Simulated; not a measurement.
Results of a calculation; reference values are marked as such.
Kinetic energies: the exact non-interacting value of the Kohn-Sham orbitals and orbital-free approximations, as 100 (|E| - |E exact|)/|E exact|, negative where the magnitude is too small. Species: Th4+ [Rn]; Be [He] 2s2; Zn+ [Ar] 3d10 4s1; Mn+ [Ar] 3d5 4s1; Mc [Rn] 5f14 6d10 7s2 7p3. Level of theory: non-relativistic Kohn-Sham, PBE, spin-polarised, spherical densities, point nucleus (a radial shooting solver on a logarithmic mesh with Libxc functionals). Every spin shell is full or empty, so the densities are truly spherical. Functionals are evaluated on that one density, not self-consistently.

| functional | Th4+ | Be | Zn+ | Mn+ | Mc |
|---|---|---|---|---|---|
| exact (hartree) | 24356.2 | 14.5583 | 1777.61 | 1149.59 | 43582.6 |
| Thomas-Fermi | -4.43 | -10.21 | -6.35 | -6.61 | -4.10 |
| von Weizsacker | -65.97 | -6.46 | -50.63 | -47.25 | -68.68 |
| APBEK | +0.06 | +0.14 | -0.02 | +0.10 | +0.05 |
| revAPBEK | +0.19 | +0.97 | +0.22 | +0.37 | +0.16 |
| Thakkar | -0.80 | +0.38 | -0.55 | -0.38 | -0.87 |
| Pearson | -0.79 | -4.16 | -1.29 | -1.32 | -0.74 |
| DePristo-Kress | -0.19 | -1.34 | -0.19 | -0.07 | -0.21 |
| Ernzerhof | -0.45 | +2.29 | -0.48 | -0.30 | -0.45 |

Timing: 5 timed runs behind this took 0.08 to 0.34 s of wall time each (median 0.17 s), on one thread (processor not recorded).
